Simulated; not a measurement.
`C=[C]([GaH2])[GaH][F]` + `[OH][SbH2]` → `[GaH2][O][SbH2]` + `C=[CH][GaH][F]` at 400 K and 1 bar (ligand exchange at a Ga–C bond).

Calculated with an electronic-structure code (gas phase, PBE0-D4/def2-TZVP geometries, no zero-point term in ΔE). CCSD(T)/CBS is the MP2 limit (def2-TZVPP, def2-QZVPP) plus CCSD(T) − MP2 in def2-TZVPP, frozen cores. def2 core potentials past Kr. For Ga, Sb outer-core shells are correlated without core-valence functions, which leaves a few kJ/mol of doubt a bond. Scalar relativity is left out up to krypton. One conformer a species, not always the lowest.

```csv
species,CCSD(T)/CBS energy (Eh),H − E (kJ/mol),S (J/(mol·K))
`C=[C]([GaH2])[GaH][F]`,-4026.78419,179.8,427.8
`[OH][SbH2]`,-316.98030,89.2,295.3
`[GaH2][O][SbH2]`,-2241.53579,108.6,376.6
`C=[CH][GaH][F]`,-2102.25716,160.3,350.7
```

H − E and S are ideal-gas, rigid-rotor, harmonic terms from PBE0-D4/def2-TZVP, for one conformer and one mirror image of each species. 1 Eh = 2625.50 kJ/mol, R = 8.31446 J/(mol·K).

Task: By hand: ΔE, ΔH, ΔS and ΔG.

Result: ΔE = (-2241.53579) + (-2102.25716) − (-4026.78419) − (-316.98030) = -0.02846 Eh = -74.7 kJ/mol. Δ(H − E) = 108.6 + 160.3 − 179.8 − 89.2 = -0.1, so ΔH = -74.8 kJ/mol. ΔS = 376.6 + 350.7 − 427.8 − 295.3 = 4.2 J/(mol·K). ΔG = -74.8 − 400 × (4.2)/1000 = -76.5 kJ/mol.

Task: By hand: the equilibrium constant, and the temperature at which ΔG would vanish if ΔH and ΔS stayed fixed.

Result: log₁₀ K = −ΔG/(RT ln 10) = 10.0. ΔH and −TΔS have one sign here, so there is no such temperature.

The number of gas molecules stays the same, so ΔS is small and ΔH decides. A doubt of 5 kJ/mol in ΔE shifts log₁₀ K by 0.7 here. Other conformers and mirror images would add mixing entropy, several J/(mol·K) or more a flexible species. Modes under 60 cm⁻¹, often nearly free rotors, make the harmonic entropy too high. These are equilibria of isolated gas molecules and say nothing of rates. Largest T1 diagnostic: 0.016 (customary marks: 0.02 for closed shells, 0.045 for open ones).

ΔS is within the doubt of such terms, so its sign, and with it that verdict, could turn.

Wall-clock times of runs on species here (5 to 10 atoms): PBE0-D4/def2-TZVPP single point (4 runs), 1.1 to 6.5 s each on 2 to 4 threads; MP2/def2-QZVPP single point (4 runs), 4.6 to 17 s each on 2 to 4 threads, plus one NVIDIA H100 GPU for one of the runs; CCSD(T)/def2-TZVPP single point (4 runs), 6 to 77 s each on 2 to 4 threads, plus one NVIDIA H100 GPU for one of the runs; PBE0-D4/def2-TZVP vibrational analysis (4 runs), 27 s to 2.1 min each on 2 to 4 threads, plus one NVIDIA H100 GPU for one of the runs. They ran on various AMD EPYC, Arm Neoverse and Intel Xeon processors (where recorded). Some hosts and some GPUs were shared with other jobs. The program was a development build.
